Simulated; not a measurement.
## Ligand exchange: C3H7Cl + BH2I → C3H7I + BH2Cl

Species: C3H7Cl (2-chloropropane) `CC(C)Cl`, singlet; BH2I `BI`, singlet; C3H7I (2-iodopropane) `CC(C)I`, singlet; BH2Cl `BCl`, singlet. The partners trade Cl for I: C–Cl and B–I bonds give way to C–I and B–Cl.

Shapes, held fixed at every level: PBE0-D4/def2-TZVP. Programs: an electronic-structure code. The zero-point and thermal change to 298 K, harmonic and unscaled (PBE0-D4/def2-TZVP), is +0.3 kJ/mol.

(1) Estimate ΔH(298 K) of this reaction.

## Answers

(1) The highest level, CCSD(T)/def2-TZVPP, gives ΔH(298 K) = -36.4 kJ/mol; the levels span -40.3 to -34.0. The column of differences is taken from that level and isn't an error. No measured value is set beside it here. For atoms past krypton def2 sets carry core potentials with scalar relativity. Outer-core shells of I are correlated in most correlated rows, in sets that cover them unevenly.

| level | kind | ΔH(298 K) (kJ/mol) | less CCSD(T)/def2-TZVPP |
| --- | --- | --- | --- |
| HF/def2-SVP | Hartree–Fock | -34.8 | +1.6 |
| r2SCAN-D4/def2-TZVPP | meta-GGA | -34.0 | +2.4 |
| B3LYP-D4/def2-TZVPP | global hybrid | -37.1 | -0.7 |
| wB97M-V/def2-TZVPP | range-separated hybrid | -35.5 | +0.9 |
| B2PLYP/def2-TZVPP | double hybrid | -35.9 | +0.5 |
| MP2/def2-TZVPP | perturbation theory | -39.7 | -3.3 |
| CCSD(T)/def2-SVP | coupled cluster or CI | -40.3 | -3.9 |
| CCSD(T)/def2-TZVPP | coupled cluster or CI | -36.4 | 0.0 |

Time and hardware: 28 timed runs behind this (inputs of 4 to 11 atoms) took 0.25 s to 6.8 min of wall time each (median 3.8 s), on 2 to 4 threads of Arm Neoverse V1 or Arm Neoverse V2 (where recorded). Of these: B3LYP-D4/def2-TZVPP single point (4 runs), 0.7 to 6.5 s each; CCSD(T)/def2-TZVPP single point (4 runs), 1.1 s to 6.8 min each. Each time covers all that its run computed. Some hosts were shared, so the times are rough. The program was a development build.
